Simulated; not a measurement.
The numbers below are computed, except where a source is named.
Fm58+, configuration [Kr] 4d5 5d1 (not the ground configuration). Level of theory: Dirac Kohn-Sham, PBE, spin-unpolarised, spherical densities, finite nucleus; open shells fill j = l - 1/2 first; Fermi nuclear charge, rms radius 5.89 fm (estimated from 0.836 A^(1/3) + 0.57 fm) (a radial shooting solver on a logarithmic mesh with Libxc functionals).

Radial electron density D(r) = 4 pi r^2 rho(r):

| r (bohr) | D(r) (e/bohr) |
|---|---|
| 0.001384 | 53.08 |
| 0.001572 | 60.99 |
| 0.001787 | 69.69 |
| 0.002031 | 79.15 |
| 0.002309 | 89.28 |
| 0.002624 | 99.93 |
| 0.002982 | 110.9 |
| 0.003389 | 121.9 |
| 0.003852 | 132.5 |
| 0.004378 | 142.3 |
| 0.004976 | 150.7 |
| 0.00561 | 157.1 |
| 0.006377 | 161.6 |
| 0.007247 | 163.6 |
| 0.008237 | 162.9 |
| 0.009362 | 159.7 |
| 0.01064 | 154.7 |
| 0.01209 | 149.1 |
| 0.01374 | 144.2 |
| 0.01562 | 141.7 |
| 0.01775 | 143.1 |
| 0.02018 | 149.3 |
| 0.02293 | 159.9 |
| 0.02607 | 173.1 |
| 0.02939 | 185.3 |
| 0.0334 | 194.5 |
| 0.03796 | 196.7 |
| 0.04315 | 190.7 |
| 0.04904 | 178.4 |
| 0.05574 | 164.8 |
| 0.06335 | 156.3 |
| 0.072 | 157.4 |
| 0.08183 | 167.4 |
| 0.093 | 179.2 |
| 0.1057 | 182.5 |
| 0.1201 | 169.8 |
| 0.1365 | 142.1 |
| 0.154 | 111.5 |
| 0.175 | 86.10 |
| 0.1989 | 75.16 |
| 0.226 | 74.71 |
| 0.2569 | 73.81 |
| 0.292 | 64.23 |
| 0.3318 | 46.71 |
| 0.3771 | 28.27 |
| 0.4286 | 14.90 |
| 0.4872 | 7.561 |
| 0.5537 | 3.957 |
| 0.6293 | 1.978 |
| 0.7096 | 0.8706 |
| 0.8064 | 0.2725 |
| 0.9166 | 0.05941 |
| 1.042 | 0.008566 |
| 1.184 | 0.0007770 |

D(r) has 4 maxima, at r = 0.00748, 0.0368, 0.102, 0.239 bohr, and minima at 0.0160, 0.0665, 0.212 bohr, inside which lie 2.12, 10.87, 29.84 electrons.

Time and hardware: the run behind this took 0.14 s of wall time on one thread (processor not recorded).
